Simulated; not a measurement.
Species: Rf IX. Configuration: [Rn] 5f10 (the NIST ground configuration).

Method: Dirac Kohn-Sham, PBE, spin-unpolarised, spherical densities, point nucleus; open shells fill j = l - 1/2 first; computed with a radial shooting solver on a logarithmic mesh with Libxc functionals.

Energy parts (hartree):
| part | energy |
|---|---|
| total | -38762.3443 |
| kinetic | 52030.5233 |
| electron-nucleus | -103883.3984 |
| Hartree | 13692.2731 |
| exchange-correlation | -601.7422 |

Orbitals (lengths in bohr, moments of r in powers of bohr; r(90%) holds 90 % of the orbital's charge):
| orbital | occ. | eigenvalue (hartree) | <r^2> | r(90%) | small-component weight |
|---|---|---|---|---|---|
| 1s1/2 | 2 | -5803.211 | 0.0001798 | 0.0211 | 1.72e-01 |
| 2s1/2 | 2 | -1142.309 | 0.002595 | 0.0738 | 4.17e-02 |
| 2p1/2 | 2 | -1104.681 | 0.001734 | 0.0632 | 4.18e-02 |
| 2p3/2 | 4 | -839.7172 | 0.002888 | 0.0792 | 3.32e-02 |
| 3s1/2 | 2 | -302.6927 | 0.01697 | 0.180 | 1.45e-02 |
| 3p1/2 | 2 | -285.8301 | 0.01505 | 0.172 | 1.45e-02 |
| 3p3/2 | 4 | -222.8330 | 0.02106 | 0.202 | 1.19e-02 |
| 3d3/2 | 4 | -197.9547 | 0.01555 | 0.179 | 1.18e-02 |
| 3d5/2 | 6 | -186.2940 | 0.01710 | 0.187 | 1.12e-02 |
| 4s1/2 | 2 | -85.95748 | 0.07690 | 0.374 | 5.52e-03 |
| 4p1/2 | 2 | -78.14560 | 0.07563 | 0.373 | 5.40e-03 |
| 4p3/2 | 4 | -60.73391 | 0.1007 | 0.429 | 4.42e-03 |
| 4d3/2 | 4 | -48.92030 | 0.09706 | 0.429 | 4.20e-03 |
| 4d5/2 | 6 | -45.91763 | 0.1045 | 0.444 | 3.98e-03 |
| 4f5/2 | 6 | -30.36371 | 0.09245 | 0.432 | 3.64e-03 |
| 4f7/2 | 8 | -29.50988 | 0.09579 | 0.439 | 3.55e-03 |
| 5s1/2 | 2 | -23.95185 | 0.3069 | 0.737 | 1.98e-03 |
| 5p1/2 | 2 | -20.66242 | 0.3244 | 0.762 | 1.87e-03 |
| 5p3/2 | 4 | -15.95500 | 0.4292 | 0.877 | 1.49e-03 |
| 5d3/2 | 4 | -11.24523 | 0.5007 | 0.960 | 1.27e-03 |
| 5d5/2 | 6 | -10.54680 | 0.5398 | 0.997 | 1.19e-03 |
| 6s1/2 | 2 | -7.05579 | 1.296 | 1.51 | 5.71e-04 |
| 6p1/2 | 2 | -5.93587 | 1.494 | 1.63 | 4.96e-04 |
| 5f5/2 | 6 | -5.14862 | 0.8227 | 1.27 | 7.98e-04 |
| 5f7/2 | 4 | -5.01808 | 0.8563 | 1.30 | 7.70e-04 |
| 6p3/2 | 4 | -4.93935 | 1.991 | 1.88 | 3.81e-04 |

The highest occupied level is 6p3/2 at -134.41 eV. Summed over all electrons, <r^2> = 33.50 bohr^2, which gives a Langevin (diamagnetic) susceptibility term of -26.5 x 10^-6 cm^3/mol. For comparison, the ionisation energy in NIST's Atomic Spectra Database is 146 eV (theoretical). In exact Kohn-Sham theory the highest level is minus the ionisation energy, but local and semilocal functionals leave it too shallow, through self-interaction and a potential that decays too fast; potentials with the right tail come closer. The density falls to 0.001 e/bohr^3 at r = 2.69 bohr.

Beside tabulated values, note that spin-unpolarised runs miss the spin-polarisation part of the exchange energy of open shells.

Run time: the run behind this took 0.24 s of wall time on one thread (processor not recorded).
